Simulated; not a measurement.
A set of 12 reactions (group exchange), with CCSD(T)/CBS values in kJ/mol:

| reaction | ΔE |
| --- | --- |
| `CC1[SiH2]N1[SiH3]` + `F[CH2][AlH][SiH3]` → `F[CH]([SiH3])[AlH][SiH3]` + `CC1N[SiH2]1` | 74.9 |
| `[SiH3]N[SiH2][SeH]` + `ClBCl` → `ClB(Cl)[SeH]` + `[SiH3]N[SiH3]` | 11.3 |
| `[OH][SnH]([Cl])[Cl]` + `COCCC#N` → `C[O][SnH]([Cl])[Cl]` + `N#CCCO` | 9.5 |
| `C[SiH2][TeH]` + `C#CC` → `C#CC[TeH]` + `C[SiH3]` | 103.6 |
| `C#CC[SiH3]` + `F[SiH3]` → `C#CC[SiH2]F` + SiH₄ | -10.4 |
| `C[Si](F)(F)Cl` + `BO[SiH3]` → `BO[SiH2]C` + `F[SiH](F)Cl` | 8.9 |
| `N[Si](N)([AlH2])[SiH3]` + `C=CC` → `C=[C](C)[AlH2]` + `N[SiH](N)[SiH3]` | -14.4 |
| `SCO[SiH2]S` + `CBC` → `CB(C)CS` + `O[SiH2]S` | -102.2 |
| `N[SiH](C=O)CCl` + `[CH3][InH2]` → `ClC[CH2][InH2]` + `N[SiH2]C=O` | 21.5 |
| `O/C(Cl)=C/[SiH3]` + `C1N[SiH2][SiH2]1` → `[SiH3][SiH]1NC[SiH2]1` + `C=C(O)Cl` | 10.5 |
| `BN=CBCF` + `[NH2][GeH3]` → `[NH2][GeH2][CH2]F` + `BC=NB` | 31.2 |
| `[F][GaH][Br]` + `C=[CH][GaH2]` → `C=[C]([GaH2])[GaH][F]` + HBr | 119.3 |

Calculated with an electronic-structure code (gas phase, PBE0-D4/def2-TZVP geometries, no zero-point term in ΔE). CCSD(T)/CBS adds triple-zeta CCSD(T) − MP2 to the extrapolated MP2 energy (def2 sets, frozen cores). This one scheme is used for every species. DFT in def2-TZVPP. B3LYP here is the variant with VWN-RPA as its local correlation; programs differ in this. Elements past krypton have def2 core potentials. For Br, Ga, Ge, In, Se, Sn, Te outer-core shells are correlated without core-valence functions, which leaves a few kJ/mol of doubt a bond. Scalar relativity is left out up to krypton. Each species was taken in one conformer, which may not be the lowest. Close contacts that the SMILES don't draw, and that count in the energies: S···B 2.35 Å in `CB(C)CS`; In···Cl 2.94 Å in `ClC[CH2][InH2]`.

Problem. Give the mean, mean absolute and largest difference (level minus CCSD(T)/CBS, kJ/mol) for: PBE-D4, r2SCAN-D4, B3LYP-D4, ωB97X-V, PBE, r2SCAN, PBE0, SCS-MP2/def2-TZVPP, CCSD/def2-TZVPP, HF/def2-QZVPP, SCS-MP2/def2-QZVPP, HF/CBS(def2), MP2/CBS(def2), CCSD/CBS(def2). (An estimate is asked.)

Solution. Computed: 
| level | mean | mean absolute | largest |
| --- | --- | --- | --- |
| PBE-D4 | 0.1 | 5.3 | -14.3 |
| r2SCAN-D4 | 1.6 | 3.8 | 8.5 |
| B3LYP-D4 | 2.4 | 3.5 | 13.1 |
| ωB97X-V | 2.5 | 3.2 | 11.3 |
| PBE | 0.4 | 5.7 | -14.7 |
| r2SCAN | 1.6 | 3.9 | 9.8 |
| PBE0 | 2.2 | 5.2 | 10.2 |
| SCS-MP2/def2-TZVPP | 0.5 | 4.3 | -9.3 |
| CCSD/def2-TZVPP | 1.3 | 2.4 | 6.3 |
| HF/def2-QZVPP | 8.7 | 10.3 | 31.1 |
| SCS-MP2/def2-QZVPP | 0.6 | 3.6 | 8.7 |
| HF/CBS(def2) | 8.7 | 10.3 | 31.2 |
| MP2/CBS(def2) | -0.4 | 3.3 | -8.8 |
| CCSD/CBS(def2) | 1.3 | 1.5 | 3.7 |

The largest T1 diagnostic in the set is 0.017, for `BC=NB` (customary mark 0.02).

CCSD(T)/CBS is a level of theory with its own doubt, and the functionals carry their triple-zeta basis error, so these figures describe this set and don't rank the functionals.

Wall times of runs on species here (2 to 14 atoms): PBE-D4/def2-TZVPP single point (48 runs), 0.55 to 4.8 s each on 2 to 4 threads, plus one NVIDIA H100 GPU for one of the runs; r2SCAN-D4/def2-TZVPP single point (48 runs), 1.1 to 8.5 s each on 2 to 4 threads, plus one NVIDIA H100 GPU for one of the runs; MP2/def2-QZVPP single point (40 runs), 4.2 to 44 s each on 2 to 4 threads, plus one NVIDIA H100 GPU for 2 of the runs; PBE0-D4/def2-TZVP vibrational analysis (36 runs), 3.5 s to 3.3 min each on 2 to 4 threads, plus one NVIDIA H100 GPU for one of the runs. They ran on various AMD EPYC, Arm Neoverse and Intel Xeon processors (where recorded). Some hosts and some GPUs were shared with other jobs. The program was a development build.
